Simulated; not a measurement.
Values are calculated unless marked as measured or tabulated.
Ionisation of Fm, [Rn] 5f12 7s2, to Fm+, [Rn] 5f12 7s1, under several functionals. Scalar-relativistic Kohn-Sham, spin-unpolarised, spherical densities, point nucleus; a radial shooting solver on a logarithmic mesh with Libxc functionals. The NIST Atomic Spectra Database gives 6.5 eV (semi-empirical). Rank these functionals by the error of their Delta-SCF ionisation energy: revPBE; PBE; exchange-only B88; RPBE; AM05; exchange-only PBE; LDA (Slater exchange, Perdew-Wang correlation); HCTH/407; BP86.

Answer. From best to worst: RPBE 6.604 eV (+0.104); revPBE 6.625 eV (+0.125); HCTH/407 6.679 eV (+0.179); AM05 6.700 eV (+0.200); PBE 6.735 eV (+0.235); exchange-only PBE 6.180 eV (-0.320); exchange-only B88 6.142 eV (-0.358); BP86 6.926 eV (+0.426); LDA (Slater exchange, Perdew-Wang correlation) 7.006 eV (+0.506). Spin polarisation and multiplet splitting are left out, so open shells lie too high by an amount that depends on their filling. Spin-orbit splitting is averaged out at the scalar-relativistic level.

Beside tabulated values, note that spin-unpolarised runs miss the spin-polarisation part of the exchange energy of open shells, and scalar-relativistic runs lack spin-orbit coupling.

Timing: 18 timed runs behind this needed 0.21 to 0.24 s of wall time each (median 0.22 s), on one thread (processor not recorded).
